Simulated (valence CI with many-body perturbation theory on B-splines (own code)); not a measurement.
**No⁶²⁺: key properties**

Level of theory: configuration interaction combined with many-body perturbation theory (CI+MBPT): four valence electrons over a frozen Dirac-Fock core [Kr], a basis of 7 s, 7 p, 8 d, 6 f, 4 g, 1 h functions for each j, with the one-electron correlation potential Σ1 (screened to all orders), the two-electron term Σ2, the three-electron term Σ3, Breit, model QED; selected single and double excitations, second order for the rest, scaled by the run's own slope (own B-spline code, finite nucleus).

No measured spectrum was set against this ion. As an estimate, large intervals hold to a few tenths of a per cent, small ones and those within an open d or f shell to about a per cent. The list stops below the first excitations out of the core. Only levels of the ground parity were solved; by the run's estimate the other parity begins above the list, which can be wrong where configurations are misplaced.

Levels are named by their leading jj configuration (3d3/2^4 stands for four electrons in 3d with j = 3/2), which in mixed levels can hold well under half, so a name can repeat and another be missing.

Rates and lifetimes use the calculated energies. Strong lines usually hold to 10 to 20 %, long lifetimes can be off by a factor of two.

(1) What is the ground level?

(2) How well does LS coupling describe the low levels?

(3) What is the ionisation energy?

Results:

(1) (4d3/2^4) J=0, composition 62 % 4d⁴ ³P + 22 % 4d⁴ ⁵D + 16 % 4d⁴ ¹S.

(2) Among the lowest 17 levels the leading LS term, summed over configurations, holds 49 % on average. For single configurations the figures are 49 % in LS and 99 % in jj coupling. Terms mix most in the J = 2 level at 832880 cm⁻¹, where the leading one holds 22 %.

(3) 4235.6 eV; NIST lists 4234 ± 15 eV (theoretical).

Timing: the calculation behind this took 74 s (wall time) on one thread of Arm Neoverse N1. The host was shared with other jobs.
